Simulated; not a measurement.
A set of 12 reactions (group exchange), with CCSD(T)/CBS values in kJ/mol:

```tsv
reaction	ΔE
`C[SiH2]O[SiH3]` + `NC1=NCC1` → `C[SiH2]O[SiH2]N` + `C1=NCC1`	-72.3
`CCCCCC(C)C` + `C=CCC` → `C=C(CC)CC` + `CCCC(C)C`	-9.8
`C[Si](O)(F)F` + `C=CCI` → `C=C[Si](C)(O)F` + `FCI`	234.3
`CN[SiH3]` + `[CH3][AlH][SiH3]` → `[SiH3][CH2][AlH][SiH3]` + CH₃NH₂	35.5
`C[Si](O)(Cl)C#N` + `C1=CCCCC1` → `N#CC1=CCCCC1` + `C[SiH](O)Cl`	37.0
`C=[CH][GeH3]` + `C#C[SiH](C)Cl` → `C[SiH](Cl)[GeH3]` + `C#CC=C`	19.9
`COC(=O)C1CC1` + `C1CC1` → `C1CC1C1CC1` + `COC=O`	27.2
`FC([SiH3])[SiH2]Cl` + `N=C[SeH]` → `N=C([SeH])[SiH2]Cl` + `FC[SiH3]`	-14.6
`[NH2][GaH][CH2]F` + `N#C[SiH2]Cl` → `F[CH2][GaH][SiH2]Cl` + `N#CN`	123.9
`C[CH2][Al]([NH2])[CH](C)C` + `BBC` → `BB(C)CC` + `C[CH](C)[AlH][NH2]`	-12.9
`FC(F)(Cl)C(Cl)(Cl)Cl` + `C#N` → `N#CC(Cl)(Cl)Cl` + `FC(F)Cl`	17.4
`BCC[SiH3]` + `O=CO` → `O=C(O)C[SiH3]` + `BC`	-40.5
```

Computed with an electronic-structure code on PBE0-D4/def2-TZVP structures; ΔE is electronic, products minus reactants. CCSD(T)/CBS is the MP2 limit (def2-TZVPP, def2-QZVPP) plus CCSD(T) − MP2 in def2-TZVPP, frozen cores. This one scheme is used for every species. DFT in def2-TZVPP. B3LYP here is the variant with VWN-RPA as its local correlation; programs differ in this. Elements past krypton have def2 core potentials. For Ga, Ge, I, Se outer-core shells are correlated without core-valence functions, which leaves a few kJ/mol of doubt a bond. Scalar relativity is left out up to krypton. Each species was taken in one conformer, which may not be the lowest.

Q: Give the mean, mean absolute and largest difference (level minus CCSD(T)/CBS, kJ/mol) for: PBE-D4, r2SCAN-D4, ωB97X-V, r2SCAN, PBE0, B3LYP, HF/def2-TZVPP, MP2/def2-TZVPP, CCSD/def2-TZVPP, CCSD(T)/def2-TZVPP, HF/def2-QZVPP, MP2/def2-QZVPP, HF/CBS(def2), CCSD/CBS(def2). (Estimate.)

A: Computed: 
| level | mean | mean absolute | largest |
| --- | --- | --- | --- |
| PBE-D4 | -8.5 | 12.7 | -41.4 |
| r2SCAN-D4 | -3.8 | 7.7 | -23.4 |
| ωB97X-V | -2.4 | 6.0 | -18.0 |
| r2SCAN | -3.8 | 7.8 | -23.0 |
| PBE0 | -6.5 | 10.8 | -36.2 |
| B3LYP | -4.5 | 9.8 | -28.0 |
| HF/def2-TZVPP | 0.3 | 7.7 | -20.6 |
| MP2/def2-TZVPP | 1.2 | 3.8 | 8.4 |
| CCSD/def2-TZVPP | -0.3 | 2.4 | -8.8 |
| CCSD(T)/def2-TZVPP | -0.6 | 1.8 | -6.6 |
| HF/def2-QZVPP | 0.6 | 7.7 | -21.1 |
| MP2/def2-QZVPP | 1.6 | 3.6 | 11.1 |
| HF/CBS(def2) | 0.6 | 7.7 | -21.2 |
| CCSD/CBS(def2) | 0.3 | 1.3 | -2.2 |

The largest T1 diagnostic in the set is 0.016, for `O=CO` (customary mark 0.02).

CCSD(T)/CBS is a level of theory with its own doubt, and the functionals carry their triple-zeta basis error, so these figures describe this set and don't rank the functionals.

Wall-clock times of runs on species here (3 to 26 atoms): PBE-D4/def2-TZVPP single point (48 runs), 0.35 to 17 s each on 2 to 6 threads, plus one NVIDIA H100 GPU for 11 of the runs; wB97X-V/def2-TZVPP single point (48 runs), 0.85 to 21 s each on 2 to 6 threads, plus one NVIDIA H100 GPU for 11 of the runs; PBE0-D4/def2-TZVP relaxation (48 runs), 1.3 s to 2.2 min each on 2 to 6 threads, plus one NVIDIA H100 GPU for 13 of the runs; PBE0-D4/def2-TZVP vibrational analysis (31 runs), 3.6 s to 6.1 min each on 2 to 4 threads, plus one NVIDIA H100 GPU for 6 of the runs. They ran on various AMD EPYC, Arm Neoverse and Intel Xeon processors (where recorded). Some hosts and some GPUs were shared with other jobs. The program was a development build.
